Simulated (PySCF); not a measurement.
C₆H₇F₂O (doublet state).
Structure used (GFN2-xTB), in Å, numbered top down from 1:
```xyz
16
C6H7F2O angstrom
C      2.3178    0.8357   -1.1902
C      1.5788    0.0236   -0.3553
C      2.0966   -1.0594    0.3172
O      0.2368    0.3502   -0.2781
C     -0.4526    0.0299    0.8359
C     -1.7841    0.0189    0.8506
F     -2.4037   -0.2256    2.0327
C     -2.6969    0.2560   -0.3083
F     -2.9300   -0.9110   -1.0075
H      1.8539    1.6616   -1.6939
H      3.3545    0.6329   -1.3705
H      3.1425   -1.2822    0.2375
H      1.4842   -1.7233    0.8978
H      0.1059   -0.1673    1.7437
H     -3.6715    0.6139    0.0362
H     -2.2398    0.9550   -1.0146
```

The hyperfine couplings belong to this conformer and change with its torsions.

Identity: `C(=C)(O/C=C(\CF)F)[CH2]` [radical].

Level of theory: UKS B3LYP, pcH-1 on C F H O, non-relativistic, mean-field spin-orbit, GIAO in PySCF. One conformer (not necessarily the lowest) at the GFN2-xTB geometry, without solvent, vibrations or thermal averaging. Couplings are sensitive to structure, and on GFN2-xTB geometries they can be far from those on DFT ones. Stability of the SCF solution: not tested. ⟨S²⟩ is 0.778 where a pure state has 0.75.

Question: Break the g tensor into its mass correction, gauge correction and orbital-Zeeman/spin–orbit terms.

Answer: 
| Δg (ppm) | 1 | 2 | 3 |
| --- | --- | --- | --- |
| relativistic mass correction | -131 | -131 | -131 |
| gauge correction | 2 | 34 | 25 |
| orbital Zeeman/spin–orbit | 6 | 507 | 556 |
| total | -123 | 410 | 451 |

So g = 2.00220, 2.00273, 2.00277 and g_iso = 2.00257; the tensor is close to axial: the two nearest values differ by 7 % of g3 − g1. Axes: g2 points within 7° of the C3–H13 bond.

Question: At 9.342 GHz, how far is the centre of the isotropic spectrum from where a free electron (g = 2.002319) resonates?

Answer: B = hν/(g μB) with μB/h = 13.99624 MHz/mT gives 333.35 mT for the free electron and 333.30 mT at g_iso, 0.04 mT lower.

Question: What effective moment and Curie constant follow for a powder?

Answer: With the mean of g² = 4.0103 and S(S+1) = 0.75: μ_eff = √(⟨g²⟩S(S+1)) = 1.734 μB and χT = 0.12505·⟨g²⟩·S(S+1) = 0.376 cm³ K/mol (cgs; spin-Hamiltonian part alone).

Question: In a frozen sample, at which fields do the three g values resonate at 9.5, 34, 94 and 263 GHz (hyperfine left aside), and which band first spreads them over more than twice a line width of 0.3 mT?

Answer: 
| band | GHz | B(g3) mT | B(g2) mT | B(g1) mT | spread mT |
| --- | --- | --- | --- | --- | --- |
| X | 9.5 | 338.91 | 338.91 | 339.00 | 0.10 |
| Q | 34.0 | 1212.93 | 1212.96 | 1213.28 | 0.35 |
| W | 94.0 | 3353.40 | 3353.47 | 3354.36 | 0.96 |
| J | 263.0 | 9382.38 | 9382.57 | 9385.07 | 2.69 |

The spread grows in proportion to the frequency. W band is the first where it exceeds 0.6 mT.

The Mulliken spin populations are largest on C1 (+0.72), C3 (+0.65) and C2 (-0.24). The angles at C1 add up to 360.0°, so it is planar; its axial dipolar tensor and the negative couplings of its protons fit spin in a p orbital normal to that plane.

The HOMO–LUMO gaps are 5.65 eV among the α and 3.69 eV among the β orbitals.

Run time: the PySCF run behind this (16 atoms in its input) needed 69 s of wall time on one thread of Arm Neoverse V2, with a peak memory of 0.97 GiB. The host was shared with other jobs.
